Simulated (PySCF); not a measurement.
# Bond curve of RaCl

Set-up: basis Ra cc-pVTZ-X2C, Cl cc-pVTZ-DK; spin-free X2C with a Gaussian nucleus; PySCF 2.14. Energies in eV from Ra + Cl in their ground configurations at the same level. State: doublet, unpaired electrons σ ↑.

All columns are PBE. A positive dipole means Ra(−)Cl(+).

```tsv
R (Å)	E (eV)	μ (D)	Mulliken charge on Ra (basis-dependent)	HOMO (eV)	LUMO (eV)	Mayer bond order	⟨S²⟩
2.402	-3.480	-3.60	0.36	-2.97	-2.27	1.15	0.75
2.514	-3.948	-4.18	0.42	-3.06	-2.35	1.06	0.75
2.625	-4.197	-4.76	0.46	-3.15	-2.44	1.00	0.75
2.709	-4.282	-5.20	0.48	-3.22	-2.51	0.96	0.75
2.793	-4.303	-5.64	0.50	-3.29	-2.58	0.92	0.75
2.877	-4.276	-6.09	0.52	-3.36	-2.66	0.89	0.75
2.989	-4.188	-6.68	0.54	-3.46	-2.75	0.86	0.75
3.128	-4.024	-7.44	0.56	-3.57	-2.87	0.83	0.75
3.296	-3.784	-8.34	0.57	-3.70	-3.02	0.79	0.75
3.519	-3.439	-9.52	0.59	-3.86	-3.20	0.75	0.75
```

A fit through these points gives, at Re = 2.784 Å, μ = -5.59 D and dμ/dR = -5.30 D/Å; the reduced mass is 30.28 u.

Q: How strong is the fundamental in the double-harmonic approximation, I = 42.26·(dμ/dR)²/μred km/mol?

A: I = 42.26·(-5.30)²/30.28 = 39.2 km/mol at PBE.

These are scalar-relativistic numbers at best; spin–orbit coupling would shift them, the dissociation energy most. The state was picked by a PBE0 search and need not be the measured ground state.
